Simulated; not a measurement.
All-electron atom: Tl I in [Hg] 6p1.

All-electron calculation, scalar-relativistic Kohn-Sham, PBEsol, spin-polarised, spherical densities, point nucleus; open shells are filled with parallel spins first (spin-orbit coupling, left out, can overturn this in heavy ions). Program: a radial shooting solver on a logarithmic mesh with Libxc functionals.

Energy parts (hartree):
part                       energy
total                 -20240.4757
kinetic                22803.8759
electron-nucleus      -50491.8222
Hartree                 7820.3241
exchange-correlation    -372.8535

Orbitals (lengths in bohr, moments of r in powers of bohr; <r^-3> diverges for s and p1/2):
orbital	occ.	eigenvalue (hartree)	<r>	<r^4>	<r^2>	<r^-3>
1s up	1	-3146.074	0.01631	3.754e-07	0.0003687	-
1s down	1	-3146.074	0.01631	3.754e-07	0.0003687	-
2s up	1	-560.1580	0.06875	0.00005448	0.005604	-
2s down	1	-560.1580	0.06875	0.00005448	0.005604	-
2p up	3	-481.7541	0.06236	0.00004490	0.004756	28140
2p down	3	-481.7540	0.06236	0.00004490	0.004756	28140
3s up	1	-133.6965	0.1776	0.001960	0.03608	-
3s down	1	-133.6964	0.1776	0.001960	0.03608	-
3p up	3	-111.1375	0.1793	0.002178	0.03729	6497
3p down	3	-111.1373	0.1793	0.002178	0.03729	6497
3d up	5	-87.78038	0.1625	0.001672	0.03089	795.0
3d down	5	-87.78030	0.1625	0.001672	0.03089	795.0
4s up	1	-29.82510	0.3917	0.04319	0.1731	-
4s down	1	-29.82494	0.3917	0.04319	0.1731	-
4p up	3	-22.43160	0.4177	0.05801	0.1983	1587
4p down	3	-22.43142	0.4177	0.05800	0.1983	1587
4d up	5	-13.77350	0.4399	0.07874	0.2234	171.1
4d down	5	-13.77330	0.4399	0.07873	0.2234	171.1
5s up	1	-4.81381	0.8766	1.073	0.8616	-
5s down	1	-4.81352	0.8766	1.072	0.8616	-
4f up	7	-4.19033	0.4677	0.1374	0.2629	34.16
4f down	7	-4.19010	0.4677	0.1373	0.2629	34.16
5p up	3	-2.79429	1.007	1.976	1.147	286.3
5p down	3	-2.79403	1.007	1.972	1.146	286.4
5d up	5	-0.56845	1.395	9.755	2.296	18.16
5d down	5	-0.56525	1.387	9.376	2.264	18.30
6s up	1	-0.35988	2.486	80.61	7.058	-
6s down	1	-0.34114	2.458	77.23	6.903	-
6p up	1	-0.09660	3.764	518.8	16.71	14.32
6p down	0	-0.07114	3.766	534.5	16.80	14.74

The highest occupied level is 6p up at -2.629 eV. Spin moment in Bohr magnetons: 1.

Cost: the run behind this took 0.36 s on one thread (processor not recorded).
